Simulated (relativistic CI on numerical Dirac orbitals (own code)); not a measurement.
Md60+: q coefficients and field-shift factors

Calculated at this level of theory: Dirac-Coulomb-Breit CI, separate exchange-only KLI orbitals for each configuration, derivatives by finite differences, unscaled Slater integrals, QED left out (own radial code, finite nucleus).

Configuration list (outside the closed core [Ar] 3d10): 4s2 4p6 4d5, 4s2 4p6 4d4 4f, 4s2 4p4 4d7, 4s 4p6 4d6, 4p6 4d7, 4s2 4p6 4d4 5s, 4s2 4p6 4d3 5s2, 4p6 4d5 5s2. Levels of other configurations are missing.

With x = (α/α₀)² − 1 an excitation energy changes as ω = ω₀ + qx; K = 2q/ω₀ is the relative enhancement. Terms are leading LS components, so labels can repeat. The field-shift factor is F = δν/δ⟨r²⟩ for the transition from the lowest level.

Lowest level 4s2 4p6 4d5 2D_5/2.

| Level | ω₀ (cm⁻¹) | q (cm⁻¹) | F (GHz/fm²) |
| --- | --- | --- | --- |
| 4s2 4p6 4d5 6S_5/2 | 680260 | 779100 | 103 |
| 4s2 4p6 4d5 4G_7/2 | 738887 | 774100 | 103 |
| 4s2 4p6 4d5 4D_3/2 | 745337 | 778200 | 101 |
| 4s2 4p6 4d5 2H_11/2 | 752349 | 768600 | 107 |
| 4s2 4p6 4d5 2G_9/2 | 778260 | 774700 | 105 |
| 4s2 4p6 4d5 2D_5/2 | 796082 | 779500 | 104 |
| 4s2 4p6 4d5 2F_7/2 | 816594 | 777000 | 103 |
| 4s2 4p6 4d5 2S_1/2 | 819281 | 791500 | 101 |
| 4s2 4p6 4d5 2D_3/2 | 908768 | 791600 | 108 |
| 4s2 4p6 4d5 6S_5/2 | 1408652 | 1.554e+06 | 203 |
| 4s2 4p6 4d5 4D_7/2 | 1458433 | 1.555e+06 | 204 |
| 4s2 4p6 4d5 4G_11/2 | 1466934 | 1.548e+06 | 209 |
| 4s2 4p6 4d5 4G_9/2 | 1473551 | 1.551e+06 | 205 |
| 4s2 4p6 4d5 4D_1/2 | 1492356 | 1.559e+06 | 203 |
| 4s2 4p6 4d5 2I_13/2 | 1498231 | 1.544e+06 | 211 |
| 4s2 4p6 4d5 4P_3/2 | 1498880 | 1.559e+06 | 205 |
| 4s2 4p6 4d5 2F_5/2 | 1506408 | 1.555e+06 | 204 |
| 4s2 4p6 4d5 2H_9/2 | 1536638 | 1.554e+06 | 209 |
| 4s2 4p6 4d5 2G_7/2 | 1549181 | 1.553e+06 | 205 |
| 4s2 4p6 4d5 4F_5/2 | 1553559 | 1.557e+06 | 208 |
| 4s2 4p6 4d5 2D_3/2 | 1555068 | 1.554e+06 | 200 |
| 4s2 4p6 4d5 4P_1/2 | 1585473 | 1.559e+06 | 203 |
| 4s2 4p6 4d5 2G_7/2 | 1591262 | 1.555e+06 | 208 |

At this charge energies of transitions that change n are usually good to better than 1 %, and those within a shell (Δn = 0) to a few per cent.

(1) Which transition from the lowest level has the largest |K|?

## Answers

(1) 4s2 4p6 4d5 6S_5/2 at 680260 cm⁻¹, K = 2.29.
